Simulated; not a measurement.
Species: neutral krypton. Configuration: [Kr].

All-electron calculation, non-relativistic Kohn-Sham, SCAN, spin-polarised, spherical densities, point nucleus; meta-GGA in the generalised Kohn-Sham scheme. Program: a radial shooting solver on a logarithmic mesh with Libxc functionals.

Energy parts (Ry):
total: -5508.09352
kinetic: 5505.01404
electron-nucleus: -13166.68963
Hartree: 2345.22291
exchange-correlation: -191.64085

Orbitals (lengths in bohr, moments of r in powers of bohr; <r^-3> diverges for s and p1/2; r(90%) holds 90 % of the orbital's charge):
[
 {"orbital": "1s", "occ.": "2", "eigenvalue (Ry)": "-1024.144", "<r>": "0.04246", "<1/r>": "35.49", "<r^-3>": "-", "r(90%)": "0.0756"},
 {"orbital": "2s", "occ.": "2", "eigenvalue (Ry)": "-133.8572", "<r>": "0.1876", "<1/r>": "7.905", "<r^-3>": "-", "r(90%)": "0.289"},
 {"orbital": "2p", "occ.": "6", "eigenvalue (Ry)": "-120.8911", "<r>": "0.1619", "<1/r>": "7.870", "<r^-3>": "1389", "r(90%)": "0.263"},
 {"orbital": "3s", "occ.": "2", "eigenvalue (Ry)": "-19.17448", "<r>": "0.5400", "<1/r>": "2.632", "<r^-3>": "-", "r(90%)": "0.801"},
 {"orbital": "3p", "occ.": "6", "eigenvalue (Ry)": "-14.51372", "<r>": "0.5445", "<1/r>": "2.519", "<r^-3>": "204.3", "r(90%)": "0.828"},
 {"orbital": "3d", "occ.": "10", "eigenvalue (Ry)": "-6.22798", "<r>": "0.5537", "<1/r>": "2.276", "<r^-3>": "26.87", "r(90%)": "0.905"},
 {"orbital": "4s", "occ.": "2", "eigenvalue (Ry)": "-1.69933", "<r>": "1.611", "<1/r>": "0.8229", "<r^-3>": "-", "r(90%)": "2.40"},
 {"orbital": "4p", "occ.": "6", "eigenvalue (Ry)": "-0.71215", "<r>": "1.940", "<1/r>": "0.6810", "<r^-3>": "16.48", "r(90%)": "2.98"}
]

The highest occupied level is 4p at -9.689 eV. The density falls to 0.001 e/bohr^3 at r = 4.01 bohr. The electron density at the nucleus is 3.224e+04 e/bohr^3.

Cost: the run behind this took 0.16 s of wall time on one thread (processor not recorded).
